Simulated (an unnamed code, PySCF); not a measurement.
Input for the unnamed code:
Unnamed-code input:
```yaml
crystal:
  periodic: [false, false, false]
  atoms:
    - {symbol: C, position_ang: [1.66631744, -1.07735153, 0.99444772]}
    - {symbol: N, position_ang: [1.08480118, -0.23361964, 0.01038873]}
    - {symbol: C, position_ang: [1.98885817, 0.26785928, -0.96356728]}
    - {symbol: Si, position_ang: [-0.64323985, 0.18076934, 0.01632876]}
    - {symbol: C, position_ang: [-1.41705726, -1.24276067, -1.02809155]}
    - {symbol: C, position_ang: [-1.25298730, 0.10038893, 1.81315466]}
    - {symbol: C, position_ang: [-0.85183688, 1.85416241, -0.85350801]}
    - {symbol: H, position_ang: [0.90054304, -1.56308807, 1.59127681]}
    - {symbol: H, position_ang: [2.31007568, -1.83105018, 0.53277412]}
    - {symbol: H, position_ang: [2.30686906, -0.49486115, 1.66809879]}
    - {symbol: H, position_ang: [2.59397220, -0.53911882, -1.38678821]}
    - {symbol: H, position_ang: [1.45812848, 0.78326833, -1.75770856]}
    - {symbol: H, position_ang: [2.69375754, 0.97243580, -0.50549762]}
    - {symbol: H, position_ang: [-1.22567883, -2.20767513, -0.57103397]}
    - {symbol: H, position_ang: [-2.48869804, -1.08638974, -1.07851229]}
    - {symbol: H, position_ang: [-1.01627798, -1.24453578, -2.03602595]}
    - {symbol: H, position_ang: [-0.59500774, 0.64115128, 2.48762884]}
    - {symbol: H, position_ang: [-1.35343795, -0.91651183, 2.18168537]}
    - {symbol: H, position_ang: [-2.23520954, 0.55914069, 1.87949676]}
    - {symbol: H, position_ang: [-1.85589513, 2.22902150, -0.67685766]}
    - {symbol: H, position_ang: [-0.72426613, 1.79082981, -1.93056946]}
    - {symbol: H, position_ang: [-0.15689027, 2.59815918, -0.47390408]}
basis:
  gaussian:
    orbitals: STO-3G
hamiltonian:
  xc: b3lyp5
total_charge: 1
magnetization: {spin_polarized: true, initial_magnetization: 1}
accuracy: high
```

Q: Give the equivalent PySCF input.

A: This is not unique; one that fits is 
```python
from pyscf import gto, scf, dft

mol = gto.M(
    atom='''
C     1.66631744   -1.07735153    0.99444772
N     1.08480118   -0.23361964    0.01038873
C     1.98885817    0.26785928   -0.96356728
Si   -0.64323985    0.18076934    0.01632876
C    -1.41705726   -1.24276067   -1.02809155
C    -1.25298730    0.10038893    1.81315466
C    -0.85183688    1.85416241   -0.85350801
H     0.90054304   -1.56308807    1.59127681
H     2.31007568   -1.83105018    0.53277412
H     2.30686906   -0.49486115    1.66809879
H     2.59397220   -0.53911882   -1.38678821
H     1.45812848    0.78326833   -1.75770856
H     2.69375754    0.97243580   -0.50549762
H    -1.22567883   -2.20767513   -0.57103397
H    -2.48869804   -1.08638974   -1.07851229
H    -1.01627798   -1.24453578   -2.03602595
H    -0.59500774    0.64115128    2.48762884
H    -1.35343795   -0.91651183    2.18168537
H    -2.23520954    0.55914069    1.87949676
H    -1.85589513    2.22902150   -0.67685766
H    -0.72426613    1.79082981   -1.93056946
H    -0.15689027    2.59815918   -0.47390408
''',
    basis='sto-3g',
    charge=1,
    spin=1,
    verbose=4,
)

mf = dft.UKS(mol)
mf.xc = 'b3lyp5'
mf.grids.atom_grid = (99, 590)
mf.grids.prune = None
mf.kernel()
```

Both were run: the unnamed code gave -537.004195 Eh and PySCF -537.004196 Eh, 0.002 mEh apart.
